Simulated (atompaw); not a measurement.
## Cm (Z = 96): one change to a PAW (atompaw) potential, before and after

atompaw 4.2.0.5 input, output lines left out:

```
Cm 96
LDA-PW scalarrelativistic loggrid 2001 logderivrange -6 5 276
7 7 6 5 0 0
7 1 0
6 2 1
5 3 7
0 0 0
c
c
c
c
c
v
v
c
c
c
c
v
v
c
c
c
v
c
c
2
3.00 3.00 2.20 2.05
n
n
y
4.95
n
custom polynom vanderbiltortho sinc
bessel
1.65
3.00
2.90
3.00
3.00
3.00
```

All-electron outer shells of the reference configuration (LDA (PW92), scalar-relativistic, ld1.x):

```
shell  level (eV)  outermost node (bohr)  outermost maximum (bohr)
   5d     -121.03                   0.40                      0.73
   6s      -56.28                   0.71                      1.23
   6p      -26.10                   0.82                      1.49
   5f       -6.92                   0.40                      0.91
   7s       -4.70                   1.60                      3.23
   6d       -2.18                   0.98                      2.25
   7p       -1.18                   2.06                      4.76
```

Change: augmentation sinc compensation charge, radius 3.00 bohr; PAW radius 3.00 bohr; waves and projectors: custom polynom2 7 10 vanderbiltortho.

Cutoffs: the cutoffs (Ry, on a coarse ladder) from which the occupation-weighted sum of valence levels, in a spherical-Bessel basis at the reference potential, stays within 10 and 1 mRy of its value at 400 Ry; they do not see the model core or the augmentation charge, which bear on the density cutoff.

What does the change do?

The potential gets harder (21 Ry and 35 Ry → 21 Ry and 45 Ry); the range in which the s phases agree narrows (upper end 4.0 → 2.4); the range in which the d phases agree narrows (upper end at the end of the scan → 1.7); neither file shows a bound ghost.

| quantity | base | changed |
| --- | --- | --- |
| cutoff, loose | 21 Ry | 21 Ry |
| cutoff, tight | 35 Ry | 45 Ry |
| loose cutoff by channel (10 mRy a level) | s 18 Ry, p 8 Ry, d 8 Ry | s 10 Ry, p 10 Ry, d 10 Ry |
| bound ghosts | none | none |
| s: phases at 3.02 bohr within 0.05 rad from the reference energy up to (Ry; the scan ends near 5) | 4.0 | 2.4 |
| p: phases at 3.02 bohr within 0.05 rad from the reference energy up to (Ry; the scan ends near 5) | to the end of the scan | 5.0 |
| d: phases at 3.02 bohr within 0.05 rad from the reference energy up to (Ry; the scan ends near 5) | to the end of the scan | 1.7 |
| lowest overlap eigenvalue by channel | s 0.50, p 0.84, d 0.80 | s 0.35, p 0.78, d 0.78 |

 The cutoffs see the waves, projectors and local potential, not the compensation charge or the core.

Time and hardware: two timed runs behind this took 15 s of wall time each, on one thread (processor not recorded).
